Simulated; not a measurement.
Results of a calculation; reference values are marked as such.
Species: La+. Configuration: [Kr] 4d10 5s1 5p6 5d2 6d1 (not the ground configuration). Code: a radial shooting solver on a logarithmic mesh with Libxc functionals. Model: Dirac Kohn-Sham, exchange-only LDA, spin-unpolarised, spherical densities, finite nucleus; open shells fill j = l - 1/2 first; Fermi nuclear charge, rms radius 4.855 fm.

Normalised radial functions P(r) = r R(r) (large component), r in bohr:

r	5p3/2	5d5/2	6s1/2
0.005234	0.0101	0.0001	0.0455
0.006142	0.0134	0.0002	0.0495
0.007266	0.0180	0.0003	0.0533
0.008527	0.0238	0.0005	0.0563
0.01001	0.0312	0.0008	0.0583
0.01174	0.0405	0.0012	0.0588
0.01389	0.0529	0.0019	0.0572
0.0163	0.0673	0.0029	0.0530
0.01913	0.0847	0.0045	0.0455
0.02245	0.1048	0.0068	0.0343
0.02655	0.1286	0.0103	0.0183
0.03116	0.1526	0.0153	-0.0010
0.03657	0.1760	0.0223	-0.0233
0.04291	0.1960	0.0321	-0.0469
0.05076	0.2088	0.0461	-0.0703
0.05957	0.2079	0.0635	-0.0874
0.06991	0.1888	0.0853	-0.0948
0.0827	0.1439	0.1126	-0.0875
0.09705	0.0754	0.1414	-0.0633
0.1139	-0.0154	0.1700	-0.0225
0.1336	-0.1190	0.1938	0.0302
0.1581	-0.2221	0.2066	0.0869
0.1855	-0.2901	0.1995	0.1270
0.2177	-0.3032	0.1668	0.1378
0.2555	-0.2430	0.1047	0.1086
0.3022	-0.0991	0.0100	0.0350
0.3547	0.0915	-0.0981	-0.0600
0.4162	0.2873	-0.2052	-0.1498
0.4923	0.4321	-0.2905	-0.2004
0.5778	0.4548	-0.3210	-0.1795
0.678	0.3379	-0.2854	-0.0865
0.7957	0.0962	-0.1809	0.0557
0.9412	-0.2327	-0.0104	0.2083
1.105	-0.5391	0.1841	0.3031
1.296	-0.7662	0.3780	0.3079
1.521	-0.8694	0.5403	0.2095
1.799	-0.8372	0.6506	0.0157
2.112	-0.7040	0.6865	-0.2085
2.478	-0.5215	0.6566	-0.4151
2.908	-0.3397	0.5740	-0.5558
3.44	-0.1869	0.4527	-0.6039
4.037	-0.0906	0.3282	-0.5575
4.737	-0.0371	0.2156	-0.4493
5.604	-0.0119	0.1235	-0.3106
6.576	-0.0032	0.0638	-0.1889
7.717	-0.0007	0.0284	-0.0978
9.056	-0.0001	0.0106	-0.0420
10.71	0.0000	0.0030	-0.0137
12.57	0.0000	0.0007	-0.0036
14.75	0.0000	0.0001	-0.0007
17.31	0.0000	0.0000	-0.0001
20.48	0.0000	0.0000	0.0000
24.03	0.0000	0.0000	0.0000

5p3/2: eigenvalue -30.924 eV, 3 radial nodes at r = 0.111, 0.330, 0.838 bohr, <r> = 1.79 bohr, 90 % of the charge inside 2.60 bohr. 5d5/2 (empty): eigenvalue -10.895 eV, 2 radial nodes at r = 0.307, 0.950 bohr, <r> = 2.58 bohr, 90 % of the charge inside 3.92 bohr. 6s1/2 (empty): eigenvalue -9.840 eV, 5 radial nodes at r = 0.0309, 0.122, 0.321, 0.750, 1.82 bohr, <r> = 3.82 bohr, 90 % of the charge inside 5.51 bohr.

The calculation behind this took 0.14 s of wall time on one thread (processor not recorded).
